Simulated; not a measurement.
The numbers below are computed, except where a source is named.
Polarisability of neutral plutonium, [Rn] 5f6 7s2, at imaginary frequency. Code: a radial shooting solver on a logarithmic mesh with Libxc functionals. Model: scalar-relativistic Kohn-Sham, exchange-only LDA, spin-polarised, spherical densities, finite nucleus; open shells are filled with parallel spins first (spin-orbit coupling, left out, can overturn this in heavy ions); Fermi nuclear charge, rms radius 5.8948 fm. Response by self-consistent Sternheimer equations with the Hartree and adiabatic exchange-only LDA kernel, the relativistic mass of each level held fixed and spin-orbit coupling left out.

w (hartree)  alpha1(iw) (bohr^3)
0.00266                    162.6
0.0143                     160.2
0.0360                     148.2
0.0697                     121.0
0.118                      85.30
0.186                      54.21
0.280                      33.35
0.413                      20.89
0.605                      13.49
0.892                      8.732
1.35                       5.402
2.12                       3.032
3.59                       1.457
6.94                      0.5344
17.5                      0.1178

Static values: alpha1 = 162.7 bohr^3 (24.11 angstrom^3; uncoupled 359.7). Recommended static value: 132 bohr^3 (Schwerdtfeger and Nagle, 2023 table).

The calculation behind this took 1.9 s of wall time on one thread (processor not recorded).
